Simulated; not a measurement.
Results at the PBE0-D4/def2-TZVP geometry: size of the dipole moment (PBE/def2-TZVPP) 2.01 D; HOMO–LUMO gap (B3LYP/def2-TZVPP) 7.92 eV; HOMO–LUMO gap (PBE/def2-TZVPP) 5.75 eV.

Each molecule was computed in one conformer, which needn't be the lowest.

Question: Which molecule gave them?
A. `C=NC(C)(O)F`
B. `CC(F)OC=N`
C. `NC/C(O)=C\F`
D. `NC1=C[SiH2]O1`

Answer: B. The others give `NC1=C[SiH2]O1`: 2.12, 5.70, 4.12; `C=NC(C)(O)F`: 1.44, 6.69, 4.50; `NC/C(O)=C\F`: 3.07, 6.07, 4.46.

B3LYP here is the variant with VWN-RPA as its local correlation; programs differ in this.

Wall times of runs on species here: PBE0-D4/def2-TZVP vibrational analysis (2 runs), 2.3 to 2.4 min each. They ran on 4 threads of virtual AMD Turin (where recorded). Some shared hosts; development build.
